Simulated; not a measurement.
All-electron atom: Md2+ in [Rn] 5f13 (the NIST ground configuration). All-electron calculation, Dirac Kohn-Sham, BLYP, spin-unpolarised, spherical densities, finite nucleus; open shells fill j = l - 1/2 first; Fermi nuclear charge, rms radius 5.89 fm (estimated from 0.836 A^(1/3) + 0.57 fm). Program: a radial shooting solver on a logarithmic mesh with Libxc functionals. Some entries of the table are withheld. Estimate them.

orbital  occ.  eigenvalue (eV)  <r> (bohr)
1s1/2       2              (1)     0.01181
2s1/2       2        -28256.98     0.04866
2p1/2       2              (2)         (3)
2p3/2       4              (4)         (5)
3s1/2       2        -7346.455      0.1274
3p1/2       2        -6936.539      0.1188
3p3/2       4        -5483.033      0.1394
3d3/2       4        -4837.319      0.1195
3d5/2       6        -4560.234      0.1254
4s1/2       2        -1976.985      0.2746
4p1/2       2              (6)      0.2712
4p3/2       4              (7)      0.3103
4d3/2       4              (8)      0.3037
4d5/2       6              (9)      0.3148
4f5/2       6        -614.7672        (10)
4f7/2       8        -595.2210        (11)
5s1/2       2        -465.7208      0.5567
5p1/2       2        -385.5278      0.5724
5p3/2       4        -281.9112      0.6546
5d3/2       4        -164.5631      0.7142
5d5/2       6        -149.3078      0.7423
6s1/2       2         -76.1020       1.232
6p1/2       2         -52.2325       1.373
6p3/2       4         -36.6230       1.659
5f5/2       6         -21.1112       1.062
5f7/2       7         -18.9629       1.105

Answer. 
(1) 1s1/2 eigenvalue (eV): -145789.5
(2) 2p1/2 eigenvalue (eV): -27385.04
(3) 2p1/2 <r> (bohr): 0.03877
(4) 2p3/2 eigenvalue (eV): -21225.35
(5) 2p3/2 <r> (bohr): 0.05030
(6) 4p1/2 eigenvalue (eV): -1784.685
(7) 4p3/2 eigenvalue (eV): -1388.355
(8) 4d3/2 eigenvalue (eV): -1084.805
(9) 4d5/2 eigenvalue (eV): -1014.858
(10) 4f5/2 <r> (bohr): 0.2971
(11) 4f7/2 <r> (bohr): 0.3024

Time and hardware: the run behind this took 0.26 s (wall time) on one thread (processor not recorded).
